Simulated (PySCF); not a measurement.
Match the calculated data to a structure.

All candidates are C7H5P.

- Dipole: 1.77 D [B3LYP/def2-SVPD]
- 1H NMR: chemical shifts (computed TMS as zero) by class: 8.05 (2 H), 7.61 (1 H), 7.60 (2 H) ppm [GIAO PBE0/pcSseg-1]
- Rotational structure: rotational constants A, B, C: 5.740, 0.948, 0.813 GHz [GFN2-xTB]
- NMR, other nuclei: isotropic shieldings of nuclei other than C and H, by class: 287 (1 P) ppm [GIAO PBE0/pcSseg-1]
- Polarisability: 113.8 au [B3LYP/def2-SVPD]
- UV, first state: lowest singlet excitation: 3.92 eV (316 nm, f = 0.000) [TDDFT B3LYP/def2-SVPD]
- Triplet: lowest triplet excitation (Tamm–Dancoff): 2.65 eV [TDA B3LYP/def2-SVPD]
- 13C NMR: chemical shifts (computed TMS as zero) by class: 177.3 (1 C), 142.3 (2 C), 135.1 (1 C), 133.6 (2 C), 132.8 (1 C) ppm [GIAO PBE0/pcSseg-1]

Gas-phase values; electronic properties from PySCF, density fitting. Levels stand in brackets. Isolated species at its GFN2-xTB geometry, gas phase. Each NMR value is the plain mean over a class of atoms that symmetry, rotation or inversion makes alike.

Question: Which candidate is it?
A. `C#Cc1ccpcc1`
B. `C#Cc1ccccp1`
C. `P#Cc1ccccc1`

Answer: C. It is `P#Cc1ccccc1`. Numbering: `[P:1]#[C:2][c:3]1[cH:4][cH:5][cH:6][cH:7][cH:8]1`. 7 carbons fall into 5 classes; from least to most shielded: triply bonded carbon [C2] (177.3 ppm), aromatic CH carbon [C4/C8] (142.3 ppm, 2 C), aromatic CH carbon [C6] (135.1 ppm), aromatic CH carbon [C5/C7] (133.6 ppm, 2 C), substituted aromatic carbon [C3] (132.8 ppm). Hydrogen classes from least to most shielded: 2 H on the ortho carbons, C4/C8 (8.05 ppm), 1 H on the para carbon, C6 (7.61 ppm), 2 H on the meta carbons, C5/C7 (7.60 ppm). The other shieldings belong to: 287 ppm, phosphorus bonded to C [P1]. The optimised geometry has point group C2v and is an asymmetric top.

The others, at the same levels:
- `C#Cc1ccpcc1` fails: its computed 13C shifts are 164.9 (2 C), 143.4 (2 C), 126.8 (1 C), 91.1 (1 C), 90.6 (1 C) ppm, 1H shifts are 9.26 (2 H), 8.39 (2 H), 3.08 (1 H) ppm and rotational constant A is 5.150 GHz (against 5.740 GHz).
- `C#Cc1ccccp1` fails: it has 7 carbon classes against 5; its computed 13C shifts are 166.0 (1 C), 160.0 (1 C), 145.6 (1 C), 137.0 (1 C), 134.3 (1 C), 96.8 (1 C), 90.4 (1 C) ppm, 1H shifts are 9.21 (1 H), 8.38 (1 H), 8.04 (1 H), 7.79 (1 H), 3.60 (1 H) ppm and lowest singlet excitation is 4.27 eV (290 nm, f = 0.029) (against 3.92 eV).

Wall time of the runs with 13 atoms in the input: PBE0/pcSseg-1 NMR shielding (3 runs), 21 to 31 s each; TDDFT PBE0/def2-SVPD, 37 s; TDDFT B3LYP/def2-SVPD (2 runs), 74 to 93 s each. They ran on one thread of Arm Neoverse V1 or Intel Xeon Platinum 8488C (where recorded). Each time covers all that its run computed. Some hosts were shared with other jobs.
